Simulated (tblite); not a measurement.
Run record: tight-binding relaxation, `CC(=S)[C@@H]([SiH3])[SiH2][SiH3]`.

Computed with GFN2-xTB geometry optimisation, gas phase (tblite 0.8.0). Start geometry: from a force field or distance geometry. A driver script takes a list of jobs; this job's settings line and coordinates (Å) are shown.

Command:
```bash
OMP_NUM_THREADS=1 python probes_run.py task.json out
```

Input:
```
{"job": {"kind": "relax", "xc": "GFN2-xTB", "basis": "xTB"}, "charge": 0, "multiplicity": 1}
C     -1.823900     1.889100     0.008700
C     -1.696800     0.425200    -0.152600
S     -2.754100    -0.382700    -0.682100
C     -0.439700    -0.292700     0.248100
Si    -0.715000    -2.131700    -0.105000
Si     1.038100     0.306700    -0.703400
Si     2.833500     0.037300     0.605900
H     -2.568600     2.246300    -0.709400
H     -0.892100     2.452100    -0.147300
H     -2.237900     2.152100     1.027900
H     -0.233900    -0.226700     1.327200
H      0.531300    -2.701200    -0.598100
H     -1.778000    -2.244400    -1.103200
H     -1.073700    -2.774700     1.162400
H      0.847300     1.727300    -0.994800
H      1.234600    -0.430800    -1.946200
H      3.004500    -1.380500     0.983400
H      2.637900     0.874200     1.813800
H      4.076700     0.464500    -0.042800
```

Output:
```
step      E/eV     max force
  0    -567.61963   14.564
  1    -568.46881    5.989
  2    -568.92137    3.538
  3    -569.17271    2.879
  4    -569.27625    1.023
  5    -569.34798    0.632
  6    -569.44491    0.673
  7    -569.47428    0.503
  8    -569.50599    0.433
  9    -569.53334    0.489
... (127 lines left out)
137    -569.93834    0.022
138    -569.93842    0.022
139    -569.93847    0.016
140    -569.93851    0.019
141    -569.93857    0.021
142    -569.93864    0.020
143    -569.93868    0.017
144    -569.93871    0.013
145    -569.93873    0.010
146    -569.93874    0.008
```

«max force» is the largest atomic force in eV/Å.

Summary of the converged run: energy lowered by 53.5 kcal/mol over 146 steps; largest atomic force 0.008 eV/Å at the end.

Hardware: one thread of an Arm Neoverse N1, shared host. Cost: 2.7 s wall.
Labels such as C1 count atoms from 1, the log's own numbers from 0.
